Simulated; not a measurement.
Es V, 95 electrons, occupied as [Rn] 5f8.5 6d0.5 (fractional occupations, a model configuration). All-electron calculation, scalar-relativistic Kohn-Sham, PBEsol, spin-polarised, spherical densities, finite nucleus; open shells are filled with parallel spins first (spin-orbit coupling, left out, can overturn this in heavy ions); Fermi nuclear charge, rms radius 5.85 fm (estimated from 0.836 A^(1/3) + 0.57 fm). Program: a radial shooting solver on a logarithmic mesh with Libxc functionals.

Local quantities along the radius. ELF = 1/(1 + alpha^2) is the electron localisation function; alpha = (tau - tau_W)/tau_unif compares the Pauli kinetic energy density with that of the uniform gas (summed over spins); -r V(r) is the screened charge that the Kohn-Sham potential of spin up presents (atomic units); s = |grad rho|/(2 (3 pi^2)^(1/3) rho^(4/3)) is the reduced gradient. tau is taken from the large components.

| r (bohr) | ELF | alpha | -r V(r) | s |
|---|---|---|---|---|
| 0.00125 | 0.999 | 0.02285 | 98.11 | 0.8607 |
| 0.001694 | 0.999 | 0.02865 | 97.77 | 0.7724 |
| 0.002296 | 0.999 | 0.03803 | 97.33 | 0.7143 |
| 0.003087 | 0.997 | 0.05375 | 96.75 | 0.6843 |
| 0.004183 | 0.993 | 0.08401 | 95.96 | 0.6797 |
| 0.00567 | 0.979 | 0.1471 | 94.94 | 0.7004 |
| 0.007623 | 0.924 | 0.2864 | 93.66 | 0.7379 |
| 0.01033 | 0.724 | 0.6176 | 91.97 | 0.7596 |
| 0.014 | 0.414 | 1.189 | 89.81 | 0.6656 |
| 0.01898 | 0.351 | 1.359 | 87.10 | 0.4182 |
| 0.02551 | 0.565 | 0.8769 | 83.87 | 0.2832 |
| 0.03457 | 0.743 | 0.5885 | 79.79 | 0.3446 |
| 0.04686 | 0.642 | 0.7473 | 74.88 | 0.4625 |
| 0.063 | 0.366 | 1.317 | 69.24 | 0.3952 |
| 0.08538 | 0.504 | 0.9921 | 62.66 | 0.1993 |
| 0.1157 | 0.701 | 0.6531 | 55.33 | 0.3213 |
| 0.1568 | 0.414 | 1.190 | 47.43 | 0.4330 |
| 0.2108 | 0.435 | 1.141 | 39.53 | 0.1636 |
| 0.2858 | 0.714 | 0.6332 | 31.61 | 0.3051 |
| 0.3873 | 0.438 | 1.133 | 24.49 | 0.5442 |
| 0.5207 | 0.401 | 1.222 | 18.57 | 0.2809 |
| 0.7057 | 0.635 | 0.7583 | 13.47 | 0.3758 |
| 0.9564 | 0.453 | 1.098 | 9.546 | 0.5048 |
| 1.296 | 0.519 | 0.9627 | 7.000 | 0.5497 |
| 1.743 | 0.548 | 0.9087 | 5.606 | 0.9174 |
| 2.362 | 0.223 | 1.865 | 4.827 | 1.952 |
| 3.201 | 0.017 | 7.571 | 4.466 | 4.786 |
| 4.303 | 0.001 | 37.25 | 4.297 | 13.47 |
| 5.832 | 0.000 | 316.3 | 4.105 | 56.97 |

On this mesh the ELF has minima near r = 0.016, 0.063, 0.18, 0.45, 1.1 bohr, which separate the shells, and maxima near 0.035 (0.74), 0.12 (0.70), 0.29 (0.71), 0.71 (0.63), 1.5 (0.57).

Run time: the calculation behind this took 0.45 s of wall time on one thread (processor not recorded).
